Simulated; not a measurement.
Nudged elastic band run: CH5ClSi2

The input (input.yaml):

```yaml
crystal:
  periodic: [false, false, false]
  atoms:
    - { symbol: Si, position_ang: [-0.229693, 0.630761, -1.483681] }
    - { symbol: Si, position_ang: [0.820956, -0.330863, 0.360957] }
    - { symbol: C, position_ang: [-0.079325, -0.675076, 1.781605] }
    - { symbol: Cl, position_ang: [-1.776341, -0.338859, 1.928667] }
    - { symbol: H, position_ang: [0.776147, 0.814756, -2.555804] }
    - { symbol: H, position_ang: [-0.797822, 1.944894, -1.110802] }
    - { symbol: H, position_ang: [-1.308708, -0.257939, -1.968141] }
    - { symbol: H, position_ang: [2.256996, -0.666515, 0.367991] }
    - { symbol: H, position_ang: [0.33778, -1.121158, 2.679197] }
basis:
  gaussian: { orbitals: def2-SVP }
hamiltonian:
  xc: { name: BHLYP }
neb:
  order_check: false
  images: 5
  f_tol: 0.05
  max_iterations: 60
  final_atoms:
    - { symbol: Si, position_ang: [-0.18156534, 0.65084734, -1.56362853] }
    - { symbol: Si, position_ang: [0.68718019, -0.30667463, 0.37872392] }
    - { symbol: C, position_ang: [-0.32992861, -0.59712205, 1.7310745] }
    - { symbol: Cl, position_ang: [0.16081966, -1.29727171, 3.23643564] }
    - { symbol: H, position_ang: [0.92217319, 0.77667164, -2.54346623] }
    - { symbol: H, position_ang: [-0.73881898, 1.99242537, -1.2775364] }
    - { symbol: H, position_ang: [-1.24759656, -0.20467511, -2.13271894] }
    - { symbol: H, position_ang: [2.11439555, -0.66747425, 0.45258093] }
    - { symbol: H, position_ang: [-1.38666909, -0.34672559, 1.71852411] }
  initial_path:
    images:
      - { positions_ang: [[-0.229693, 0.630761, -1.483681], [0.820956, -0.330863, 0.360957], [-0.079325, -0.675076, 1.781605], [-1.776341, -0.338859, 1.928667], [0.776147, 0.814756, -2.555804], [-0.797822, 1.944894, -1.110802], [-1.308708, -0.257939, -1.968141], [2.256996, -0.666515, 0.367991], [0.33778, -1.121158, 2.679197]] }
      - { positions_ang: [[-0.212829, 0.59792208, -1.4092648], [0.86223068, -0.35832282, 0.40786516], [0.03567347, -0.73853432, 1.87724704], [-1.66073485, -0.4283349, 2.09106471], [0.76625552, 0.79411604, -2.49778794], [-0.78164246, 1.90672899, -1.03785172], [-1.29017669, -0.28647917, -1.89061855], [2.29675777, -0.68415203, 0.39112702], [-0.01554443, -0.80294287, 2.06820809]] }
      - { positions_ang: [[-0.195965, 0.56508315, -1.33484861], [0.90350535, -0.38578263, 0.45477332], [0.15067193, -0.80199263, 1.97288908], [-1.54512871, -0.5178108, 2.25346242], [0.75636403, 0.77347607, -2.43977189], [-0.76546292, 1.86856397, -0.96490144], [-1.27164538, -0.31501933, -1.81309611], [2.33651954, -0.70178906, 0.41426303], [-0.36886886, -0.48472774, 1.45721919]] }
      - { positions_ang: [[-0.179101, 0.53224423, -1.26043241], [0.94478003, -0.41324245, 0.50168149], [0.2656704, -0.86545095, 2.06853113], [-1.42952256, -0.6072867, 2.41586013], [0.74647255, 0.75283611, -2.38175583], [-0.74928337, 1.83039896, -0.89195117], [-1.25311407, -0.3435595, -1.73557366], [2.37628131, -0.71942609, 0.43739905], [-0.72219329, -0.16651261, 0.84623028]] }
      - { positions_ang: [[-0.17992245, 0.5717786, -1.36149778], [0.85891342, -0.37771984, 0.46069563], [0.06713739, -0.77600798, 1.95604558], [-0.89940849, -0.8372817, 2.6893853], [0.80503943, 0.76078128, -2.4356593], [-0.74579524, 1.88440776, -1.02047958], [-1.2512749, -0.2972647, -1.86795542], [2.28898606, -0.70210881, 0.44245967], [-0.94368522, -0.2265836, 1.13699489]] }
      - { positions_ang: [[-0.18074389, 0.61131297, -1.46256316], [0.7730468, -0.34219724, 0.41970978], [-0.13139561, -0.68656502, 1.84356004], [-0.36929441, -1.06727671, 2.96291047], [0.86360631, 0.76872646, -2.48956276], [-0.74230711, 1.93841656, -1.14900799], [-1.24943573, -0.25096991, -2.00033718], [2.20169081, -0.68479153, 0.4475203], [-1.16517716, -0.28665459, 1.4277595]] }
      - { positions_ang: [[-0.18156534, 0.65084734, -1.56362853], [0.68718019, -0.30667463, 0.37872392], [-0.32992861, -0.59712205, 1.7310745], [0.16081966, -1.29727171, 3.23643564], [0.92217319, 0.77667164, -2.54346623], [-0.73881898, 1.99242537, -1.2775364], [-1.24759656, -0.20467511, -2.13271894], [2.11439555, -0.66747425, 0.45258093], [-1.38666909, -0.34672559, 1.71852411]] }
```

Run as:

```bash
$ dft run input.yaml --threads 2 --pin off --max-ram 3072MiB --backend cpu --events-out ev --progress --plain --runs-dir out
```

Output, in part (warnings, iteration lines, the closing report on the highest movable image, with atoms numbered from 0):

```
NEB end point (image 0): max|allowed force component| = 7.277e-3 eV/Å (the criterion of neb.relax_end_points is 1.000e-2)
NEB end point (image 6): max|allowed force component| = 1.927e-3 eV/Å (the criterion of neb.relax_end_points is 1.000e-2)
NEB iter   1: max|band force component| = 1.208e3 eV/Å  barrier→ = 185.9895 eV  barrier← = 185.9547 eV  Δτ_max = 0.1984 Å  (198 SCF iters)
NEB iter   2: max|band force component| = 5.670e2 eV/Å  barrier→ = 111.7486 eV  barrier← = 111.7138 eV  Δτ_max = 0.2000 Å  (174 SCF iters)
NEB iter   3: max|band force component| = 3.320e2 eV/Å  barrier→ = 70.0230 eV  barrier← = 69.9882 eV  Δτ_max = 0.1977 Å  (161 SCF iters)
NEB iter   4: max|band force component| = 1.666e2 eV/Å  barrier→ = 37.5003 eV  barrier← = 37.4654 eV  Δτ_max = 0.1992 Å  (162 SCF iters)
NEB iter   5: max|band force component| = 8.568e1 eV/Å  barrier→ = 19.8631 eV  barrier← = 19.8282 eV  Δτ_max = 0.2000 Å  (162 SCF iters)
NEB iter   6: max|band force component| = 4.279e1 eV/Å  barrier→ = 10.4909 eV  barrier← = 10.4561 eV  Δτ_max = 0.1974 Å  (165 SCF iters)
NEB iter   7: max|band force component| = 2.178e1 eV/Å  barrier→ = 7.1347 eV  barrier← = 7.0999 eV  Δτ_max = 0.1978 Å  (163 SCF iters)
NEB iter   8: max|band force component| = 1.302e1 eV/Å  barrier→ = 4.2061 eV  barrier← = 4.1712 eV  Δτ_max = 0.1955 Å  (166 SCF iters)
NEB iter   9: max|band force component| = 7.617e0 eV/Å  barrier→ = 3.3601 eV  barrier← = 3.3252 eV  Δτ_max = 0.2000 Å  (170 SCF iters)
NEB iter  10: max|band force component| = 4.363e0 eV/Å  barrier→ = 2.6889 eV  barrier← = 2.6541 eV  Δτ_max = 0.2000 Å  (165 SCF iters)
NEB iter  11: max|band force component| = 4.324e0 eV/Å  barrier→ = 2.6633 eV  barrier← = 2.6285 eV  Δτ_max = 0.1034 Å  (161 SCF iters)
NEB iter  12: max|band force component| = 2.850e0 eV/Å  barrier→ = 2.6349 eV  barrier← = 2.6000 eV  Δτ_max = 0.1030 Å  (161 SCF iters)
NEB iter  13: max|band force component| = 1.411e0 eV/Å  barrier→ = 2.5747 eV  barrier← = 2.5398 eV  Δτ_max = 0.1700 Å  (160 SCF iters)
NEB iter  14: max|band force component| = 1.117e0 eV/Å  barrier→ = 2.4981 eV  barrier← = 2.4632 eV  Δτ_max = 0.2000 Å  (157 SCF iters)
NEB iter  15: max|band force component| = 2.206e0 eV/Å  barrier→ = 2.2386 eV  barrier← = 2.2038 eV  Δτ_max = 0.0995 Å  (159 SCF iters)
NEB iter  16: max|band force component| = 1.592e0 eV/Å  barrier→ = 2.1224 eV  barrier← = 2.0876 eV  Δτ_max = 0.1004 Å  (156 SCF iters)
NEB iter  17: max|band force component| = 9.872e-1 eV/Å  barrier→ = 2.0391 eV  barrier← = 2.0042 eV  CI = image 3  Δτ_max = 0.1919 Å  (156 SCF iters)
NEB iter  18: max|band force component| = 1.186e0 eV/Å  barrier→ = 2.1254 eV  barrier← = 2.0905 eV  CI = image 3  Δτ_max = 0.1008 Å  (157 SCF iters)
NEB iter  19: max|band force component| = 9.994e-1 eV/Å  barrier→ = 2.3552 eV  barrier← = 2.3204 eV  CI = image 3  Δτ_max = 0.1913 Å  (157 SCF iters)
NEB iter  20: max|band force component| = 1.172e0 eV/Å  barrier→ = 2.5057 eV  barrier← = 2.4709 eV  CI = image 3  Δτ_max = 0.1001 Å  (158 SCF iters)
NEB iter  21: max|band force component| = 1.530e0 eV/Å  barrier→ = 2.7815 eV  barrier← = 2.7466 eV  CI = image 3  Δτ_max = 0.1012 Å  (159 SCF iters)
NEB iter  22: max|band force component| = 1.813e0 eV/Å  barrier→ = 2.9293 eV  barrier← = 2.8944 eV  CI = image 3  Δτ_max = 0.0989 Å  (161 SCF iters)
NEB iter  23: max|band force component| = 2.028e0 eV/Å  barrier→ = 3.2246 eV  barrier← = 3.1898 eV  CI = image 3  Δτ_max = 0.2000 Å  (160 SCF iters)
NEB iter  24: max|band force component| = 2.384e0 eV/Å  barrier→ = 3.5754 eV  barrier← = 3.5406 eV  CI = image 3  Δτ_max = 0.1968 Å  (166 SCF iters)
NEB iter  25: max|band force component| = 1.854e0 eV/Å  barrier→ = 1.8131 eV  barrier← = 1.7783 eV  CI = image 3  Δτ_max = 0.0997 Å  (178 SCF iters)
NEB iter  26: max|band force component| = 1.750e0 eV/Å  barrier→ = 1.7393 eV  barrier← = 1.7045 eV  CI = image 3  Δτ_max = 0.1976 Å  (158 SCF iters)
NEB iter  27: max|band force component| = 1.845e0 eV/Å  barrier→ = 1.7075 eV  barrier← = 1.6726 eV  CI = image 3  Δτ_max = 0.1935 Å  (157 SCF iters)
NEB iter  28: max|band force component| = 1.781e0 eV/Å  barrier→ = 1.9310 eV  barrier← = 1.8962 eV  CI = image 3  Δτ_max = 0.0982 Å  (153 SCF iters)
NEB iter  29: max|band force component| = 1.575e0 eV/Å  barrier→ = 2.0933 eV  barrier← = 2.0585 eV  CI = image 3  Δτ_max = 0.1906 Å  (159 SCF iters)
NEB iter  30: max|band force component| = 1.393e0 eV/Å  barrier→ = 2.4450 eV  barrier← = 2.4102 eV  CI = image 3  Δτ_max = 0.2000 Å  (157 SCF iters)
NEB iter  31: max|band force component| = 1.032e0 eV/Å  barrier→ = 2.5167 eV  barrier← = 2.4819 eV  CI = image 3  Δτ_max = 0.1004 Å  (163 SCF iters)
NEB iter  32: max|band force component| = 1.055e0 eV/Å  barrier→ = 2.4550 eV  barrier← = 2.4202 eV  CI = image 3  Δτ_max = 0.1864 Å  (160 SCF iters)
NEB iter  33: max|band force component| = 1.694e0 eV/Å  barrier→ = 2.5802 eV  barrier← = 2.5454 eV  CI = image 3  Δτ_max = 0.0997 Å  (173 SCF iters)
NEB iter  34: max|band force component| = 1.652e0 eV/Å  barrier→ = 2.5212 eV  barrier← = 2.4863 eV  CI = image 3  Δτ_max = 0.0998 Å  (171 SCF iters)
NEB iter  35: max|band force component| = 1.485e0 eV/Å  barrier→ = 2.3292 eV  barrier← = 2.2943 eV  CI = image 3  Δτ_max = 0.1001 Å  (167 SCF iters)
NEB iter  36: max|band force component| = 1.232e0 eV/Å  barrier→ = 2.1929 eV  barrier← = 2.1581 eV  CI = image 3  Δτ_max = 0.1999 Å  (159 SCF iters)
NEB iter  37: max|band force component| = 1.194e0 eV/Å  barrier→ = 1.9446 eV  barrier← = 1.9097 eV  CI = image 3  Δτ_max = 0.2000 Å  (159 SCF iters)
NEB iter  38: max|band force component| = 1.398e0 eV/Å  barrier→ = 1.8742 eV  barrier← = 1.8393 eV  CI = image 2  Δτ_max = 0.2000 Å  (159 SCF iters)
NEB iter  39: max|band force component| = 1.931e0 eV/Å  barrier→ = 1.9015 eV  barrier← = 1.8667 eV  CI = image 2  Δτ_max = 0.1001 Å  (160 SCF iters)
NEB iter  40: max|band force component| = 8.309e-1 eV/Å  barrier→ = 1.9164 eV  barrier← = 1.8816 eV  CI = image 2  Δτ_max = 0.1996 Å  (162 SCF iters)
NEB iter  41: max|band force component| = 5.674e-1 eV/Å  barrier→ = 1.9079 eV  barrier← = 1.8731 eV  CI = image 2  Δτ_max = 0.1461 Å  (158 SCF iters)
NEB iter  42: max|band force component| = 3.707e-1 eV/Å  barrier→ = 1.8651 eV  barrier← = 1.8303 eV  CI = image 2  Δτ_max = 0.0900 Å  (159 SCF iters)
NEB iter  43: max|band force component| = 2.870e-1 eV/Å  barrier→ = 1.8559 eV  barrier← = 1.8210 eV  CI = image 2  Δτ_max = 0.0568 Å  (164 SCF iters)
NEB iter  44: max|band force component| = 2.616e-1 eV/Å  barrier→ = 1.8474 eV  barrier← = 1.8126 eV  CI = image 2  Δτ_max = 0.1178 Å  (160 SCF iters)
NEB iter  45: max|band force component| = 1.789e-1 eV/Å  barrier→ = 1.8338 eV  barrier← = 1.7990 eV  CI = image 2  Δτ_max = 0.1870 Å  (161 SCF iters)
NEB iter  46: max|band force component| = 2.034e-1 eV/Å  barrier→ = 1.8211 eV  barrier← = 1.7863 eV  CI = image 2  Δτ_max = 0.0948 Å  (160 SCF iters)
NEB iter  47: max|band force component| = 1.953e-1 eV/Å  barrier→ = 1.8087 eV  barrier← = 1.7739 eV  CI = image 2  Δτ_max = 0.0947 Å  (162 SCF iters)
NEB iter  48: max|band force component| = 2.810e-1 eV/Å  barrier→ = 1.7969 eV  barrier← = 1.7621 eV  CI = image 2  Δτ_max = 0.0474 Å  (156 SCF iters)
NEB iter  49: max|band force component| = 1.753e-1 eV/Å  barrier→ = 1.7918 eV  barrier← = 1.7570 eV  CI = image 2  Δτ_max = 0.0474 Å  (160 SCF iters)
NEB iter  50: max|band force component| = 1.539e-1 eV/Å  barrier→ = 1.7871 eV  barrier← = 1.7523 eV  CI = image 2  Δτ_max = 0.0474 Å  (161 SCF iters)
NEB iter  51: max|band force component| = 1.120e-1 eV/Å  barrier→ = 1.7829 eV  barrier← = 1.7481 eV  CI = image 2  Δτ_max = 0.0474 Å  (158 SCF iters)
NEB iter  52: max|band force component| = 1.131e-1 eV/Å  barrier→ = 1.7795 eV  barrier← = 1.7446 eV  CI = image 2  Δτ_max = 0.0473 Å  (159 SCF iters)
NEB iter  53: max|band force component| = 1.082e-1 eV/Å  barrier→ = 1.7767 eV  barrier← = 1.7418 eV  CI = image 2  Δτ_max = 0.0474 Å  (161 SCF iters)
NEB iter  54: max|band force component| = 9.098e-2 eV/Å  barrier→ = 1.7749 eV  barrier← = 1.7400 eV  CI = image 2  Δτ_max = 0.0473 Å  (160 SCF iters)
NEB iter  55: max|band force component| = 1.047e-1 eV/Å  barrier→ = 1.7739 eV  barrier← = 1.7390 eV  CI = image 2  Δτ_max = 0.0237 Å  (157 SCF iters)
NEB iter  56: max|band force component| = 1.346e-1 eV/Å  barrier→ = 1.7734 eV  barrier← = 1.7386 eV  CI = image 2  Δτ_max = 0.0118 Å  (144 SCF iters)
NEB iter  57: max|band force component| = 5.952e-2 eV/Å  barrier→ = 1.7733 eV  barrier← = 1.7385 eV  CI = image 2  Δτ_max = 0.0237 Å  (135 SCF iters)
NEB iter  58: max|band force component| = 3.157e-2 eV/Å  barrier→ = 1.7732 eV  barrier← = 1.7383 eV  CI = image 2  Δτ_max = 0.0000 Å  (286 SCF iters)
Total energy: -29382.20060725 eV, -1079.7759563456 hartree
Atom 0 at    -0.206184     0.693777    -1.374479 Å, force    -0.001191     0.003551     0.000293 eV/Å
Atom 1 at     0.771333    -0.241877     0.553472 Å, force     0.012603     0.002244    -0.023200 eV/Å
Atom 2 at     0.107589    -1.290839     1.792329 Å, force    -0.005377     0.004455     0.032408 eV/Å
Atom 3 at    -1.184368     0.172070     1.849462 Å, force    -0.003280    -0.001869     0.004134 eV/Å
Atom 4 at     0.699350     0.442503    -2.523997 Å, force     0.000548     0.001046    -0.000273 eV/Å
Atom 5 at    -0.383849     2.158202    -1.228513 Å, force    -0.000922    -0.002571     0.000666 eV/Å
Atom 6 at    -1.510393     0.041161    -1.619394 Å, force     0.000135    -0.001656    -0.000648 eV/Å
Atom 7 at     2.159248     0.242944     0.760958 Å, force     0.000519    -0.001013     0.000067 eV/Å
Atom 8 at    -0.452735    -2.217940     1.790150 Å, force    -0.003034    -0.004186    -0.013446 eV/Å
Dipole moment:     0.139354     0.005785    -0.434154 e Å
```

The forces met the threshold. A structure lower than the last end lies on the path between it and the top, so the climb from that side starts below the end, which may itself be a saddle point or a shallow side well. Neighbouring images differ by up to 1.5 eV, so the band resolves the path poorly. A vibrational analysis at the climbing image gives one clearly imaginary mode, 411i cm⁻¹: a first-order saddle point.

Final band:

| image | path coordinate (Å) | energy (kJ/mol) |
| --- | --- | --- |
| 0 | 0.00 | 0.0 |
| 1 | 1.28 | 30.0 |
| 2 | 2.55 | 171.1 |
| 3 | 4.02 | 133.6 |
| 4 | 5.49 | 90.3 |
| 5 | 6.96 | 1.9 |
| 6 | 8.44 | 3.4 |

Time of the run: 7.9 min on 2 threads of Intel(R) Xeon(R) Platinum 8488C (Sapphire Rapids), on a shared host, peak memory 0.22 GiB.
